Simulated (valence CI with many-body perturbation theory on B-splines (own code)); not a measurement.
Level structure of Mc110+

Calculated by configuration interaction combined with many-body perturbation theory (CI+MBPT): three valence electrons over a frozen Dirac-Fock core [He], a basis of 11 s, 11 p, 10 d, 8 f, 5 g, 2 h functions for each j, with the one-electron correlation potential Σ1 (screened to all orders), the two-electron term Σ2, the three-electron term Σ3, Breit, model QED; selected single and double excitations, second order for the rest, scaled by the run's own slope (own B-spline code, finite nucleus).

The last digits are not significant, and no measured levels were compared; by estimate large intervals hold to a few tenths of a per cent, small ones and those within an open d or f shell to about a per cent. The start configuration was taken from a lighter ion of the sequence.

Levels 136 to 180 of 226, with energies above the lowest level, (2s^2 2p1/2) J=1/2. "Leading %" is the weight of the configuration and term that name the level; weights of strongly mixed levels are sums over their largest components and can fall short, so below about 35 % the name and the second component can differ from the true leading terms, or belong to a minority configuration. In the jj column 3d3/2^4 stands for four electrons in 3d with j = 3/2.

```csv
No.,Configuration,Term,J,E (eV),Leading %,Leading jj,g
136,2s 2p 5f,2F,7/2,51118,31,2s 2p1/2 5f7/2 (100 %),1.126
137,2s 2p 5g,2H°,9/2,51119,43,2s 2p1/2 5g7/2 (100 %),0.944
138,2s 2p 5g,4H°,7/2,51119,32,2s 2p1/2 5g7/2 (100 %),0.895
139,2s 2p 5g,2F°,5/2,51119,44,2s 2p1/2 5g7/2 (100 %),0.786
140,2s 2p 5f,2D,5/2,51119,42,2s 2p1/2 5f7/2 (100 %),1.114
141,2s 2p 5g,4F°,9/2,51128,26,2s 2p1/2 5g9/2 (100 %),1.098
142,2s 2p 5g,2H°,11/2,51164,44,2s 2p1/2 5g9/2 (100 %),1.114
143,2s 2p 5g,4F°,9/2,51164,32,2s 2p1/2 5g9/2 (100 %),1.101
144,2s 2p 5g,2F°,7/2,51164,43,2s 2p1/2 5g9/2 (100 %),1.079
145,2p2 5p,2P°,3/2,51327,37,2p1/2^2 5p3/2 (97 %),1.319
146,2p2 5d,2D,3/2,51337,44,2p1/2^2 5d3/2 (97 %),0.785
147,2s 2p 3p,4D,7/2,51391,100,2s 2p3/2 3p3/2 (100 %),1.350
148,2s 2p 3p,2P,3/2,51417,55,2s 2p3/2 3p3/2 (100 %),1.414
149,2s 2p 3p,4P,5/2,51451,54,2s 2p3/2 3p3/2 (100 %),1.342
150,2s 2p 3p,2S,1/2,51465,47,2s 2p3/2 3p3/2 (100 %),1.254
151,2p2 5d,2D,5/2,51511,38,2p1/2^2 5d5/2 (97 %),1.187
152,2s 2p 3d,4D°,5/2,51515,38,2s 2p3/2 3d3/2 (88 %),1.125
153,2p2 5f,2F°,5/2,51515,35,2p1/2^2 5f5/2 (86 %),0.878
154,2s 2p 3d,2F°,7/2,51523,50,2s 2p3/2 3d3/2 (100 %),1.126
155,2s 2p 3d,4D°,3/2,51530,43,2s 2p3/2 3d3/2 (100 %),1.253
156,2s 2p 3d,4P°,1/2,51549,80,2s 2p3/2 3d3/2 (100 %),1.991
157,2s 2p 3p,2D,5/2,51587,70,2s 2p3/2 3p3/2 (100 %),1.222
158,2p2 5f,2F°,7/2,51594,39,2p1/2^2 5f7/2 (97 %),1.130
159,2p2 5g,2G,7/2,51594,43,2p1/2^2 5g7/2 (97 %),0.875
160,2s 2p 3p,2P,3/2,51624,56,2s 2p3/2 3p3/2 (100 %),1.196
161,2s 2p 3p,2S,1/2,51632,58,2s 2p3/2 3p3/2 (100 %),1.673
162,2p2 5g,2G,9/2,51639,39,2p1/2^2 5g9/2 (97 %),1.098
163,2s 2p 3d,2D°,3/2,51695,60,2s 2p3/2 3d3/2 (98 %),0.861
164,2s 2p 3d,2F°,5/2,51700,67,2s 2p3/2 3d3/2 (99 %),0.889
165,2s 2p 3d,2P°,1/2,51720,72,2s 2p3/2 3d3/2 (99 %),0.593
166,2p2 3p,4D°,5/2,51805,49,2p1/2 2p3/2 3p3/2 (100 %),1.373
167,2p2 3p,2F°,7/2,51807,66,2p1/2 2p3/2 3p3/2 (100 %),1.159
168,2p2 3p,2P°,1/2,51810,38,2p1/2 2p3/2 3p3/2 (99 %),1.523
169,2p2 3p,2D°,3/2,51811,50,2p1/2 2p3/2 3p3/2 (98 %),1.018
170,2p2 3p,4S°,3/2,51866,36,2p1/2 2p3/2 3p3/2 (100 %),1.412
171,2p2 3p,2D°,5/2,51868,68,2p1/2 2p3/2 3p3/2 (99 %),1.114
172,2p2 3d,2F,5/2,51901,45,2p1/2 2p3/2 3d3/2 (100 %),0.895
173,2p2 3d,4F,3/2,51909,43,2p1/2 2p3/2 3d3/2 (100 %),0.911
174,2p2 3d,2G,7/2,51912,59,2p1/2 2p3/2 3d3/2 (100 %),0.933
175,2p2 3p,2P°,1/2,51923,87,2p1/2 2p3/2 3p3/2 (99 %),0.508
176,2p2 3d,4D,1/2,51927,71,2p1/2 2p3/2 3d3/2 (100 %),0.420
177,2p2 3d,2D,5/2,51934,39,2p1/2 2p3/2 3d3/2 (100 %),1.077
178,2p2 3d,2D,3/2,51939,48,2p1/2 2p3/2 3d3/2 (100 %),1.021
179,2p2 3d,2P,1/2,51962,40,2p1/2 2p3/2 3d3/2 (100 %),1.262
180,2s 2p 3d,4F°,9/2,52263,100,2s 2p3/2 3d5/2 (100 %),1.265
```

Where two levels of one J and parity lie close, their mixing, g and order are uncertain.

Cost: the run behind this took 1.8 min of wall time on one thread of AMD EPYC 7R43 (Zen 3). The host was shared with other jobs, which can slow a run.
